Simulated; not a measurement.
Calculated with an electronic-structure code (gas phase, PBE0-D4/def2-TZVP geometries, no zero-point term in ΔE). CCSD(T)/CBS adds triple-zeta CCSD(T) − MP2 to the extrapolated MP2 energy (def2 sets, frozen cores). DFT in def2-TZVPP. B3LYP here is the variant with VWN-RPA as its local correlation; programs differ in this. For Ge outer-core shells are correlated without core-valence functions, which leaves a few kJ/mol of doubt a bond. Scalar relativity is left out up to krypton. One conformer a species, not always the lowest. Close contacts that the SMILES don't draw, and that count in the energies: H···B 1.34 Å in `BB[SiH2]O`.

Reaction (cleavage of the Si–B bond): `BB[SiH2]O` + `C[NH][GeH3]` → `C[N]([GeH3])[SiH2]O` + `BB`

`BB[SiH2]O`:

Cartesian coordinates in Å:
```
B 0.612 -1.140 -0.546
B -0.360 -0.299 -1.247
Si -0.256 0.447 0.785
O 0.628 1.829 0.645
H 1.313 -1.867 0.059
H -0.620 -1.562 -0.863
H -1.178 0.292 -1.854
H 0.145 -0.337 1.983
H -1.671 0.845 0.979
H 1.387 1.792 0.061
```

`C[NH][GeH3]`:

Cartesian coordinates in Å:
```
C -0.714 1.012 0.660
N -0.445 -0.400 0.468
Ge 0.908 -0.874 -0.683
H -1.426 1.154 1.478
H -1.112 1.529 -0.226
H 0.209 1.523 0.949
H -1.295 -0.923 0.307
H 0.931 -2.408 -0.750
H 2.214 -0.317 -0.094
H 0.729 -0.296 -2.109
```

`C[N]([GeH3])[SiH2]O`:

Cartesian coordinates in Å:
```
C 1.475 -0.218 -0.571
N 0.138 -0.271 0.002
Ge -1.129 -1.127 -1.030
Si -0.261 0.638 1.395
O -0.805 2.176 1.146
H 2.188 0.178 0.159
H 1.528 0.417 -1.465
H 1.826 -1.217 -0.854
H -0.642 -2.567 -1.282
H -2.455 -1.107 -0.262
H -1.270 -0.409 -2.388
H -1.397 -0.019 2.076
H 0.978 0.692 2.220
H -0.174 2.835 0.854
```

`BB`:

```xyz
6

B     0.209   -0.021   -0.786
B    -0.209    0.022    0.786
H    -0.162    0.809   -1.570
H     0.909   -0.887   -1.235
H     0.450    0.598    1.607
H    -1.197   -0.522    1.198
```

| level | ΔE (kJ/mol) |
| --- | --- |
| PBE-D4 | -34.1 |
| r2SCAN-D4 | -53.6 |
| B3LYP-D4 | -85.3 |
| ωB97X-V | -79.6 |
| PBE | -30.4 |
| r2SCAN | -52.2 |
| SCS-MP2/def2-TZVPP | -86.4 |
| CCSD(T)/def2-TZVPP | -74.1 |

**Question.** What does CCSD(T)/CBS give? (An estimate is asked.)

**Answer.** Computed: -68.2 kJ/mol. The listed levels differ from it by 34.1, 14.6, -17.1, -11.4, 37.8, 16.0, -18.2, -5.9 kJ/mol.

Largest T1 diagnostic among the species: 0.012.

In def2-TZVPP, CCSD(T) changes the Hartree–Fock value by +82.0 kJ/mol (the triples alone add +13.1 kJ/mol) and MP2 changes it by +87.8 kJ/mol. The D4 term adds −5.6 kJ/mol with B3LYP and −3.5 kJ/mol with PBE0; it sums over pairs of atoms, weighted by their polarisabilities, and B3LYP, whose exchange is more repulsive, gets the larger term. From PBE to PBE0 (25 % exact exchange), in def2-TZVPP and without D4, ΔE moves by −15.7 kJ/mol.

CCSD(T)/CBS has its own doubt, a few kJ/mol and more with outer-core shells, so smaller differences from it don't rank the levels.

Wall-clock times of runs on species here (6 to 14 atoms): PBE-D4/def2-TZVPP single point (4 runs), 0.8 to 4.6 s each on 2 threads, plus one NVIDIA H100 GPU for one of the runs; PBE0-D4/def2-TZVPP single point (4 runs), 0.75 to 6 s each on 2 threads, plus one NVIDIA H100 GPU for one of the runs; r2SCAN-D4/def2-TZVPP single point (4 runs), 1.4 to 7 s each on 2 threads, plus one NVIDIA H100 GPU for one of the runs; wB97X-V/def2-TZVPP single point (4 runs), 2.5 to 13 s each on 2 threads, plus one NVIDIA H100 GPU for one of the runs; CCSD(T)/def2-TZVPP single point (4 runs), 2.3 s to 2.7 min each on 2 threads, plus one NVIDIA H100 GPU for one of the runs; PBE0-D4/def2-TZVP vibrational analysis (3 runs), 17 s to 2.8 min each on 2 threads. They ran on various AMD EPYC and Arm Neoverse processors (where recorded). Some hosts and some GPUs were shared, so the times are rough. The program was a development build.
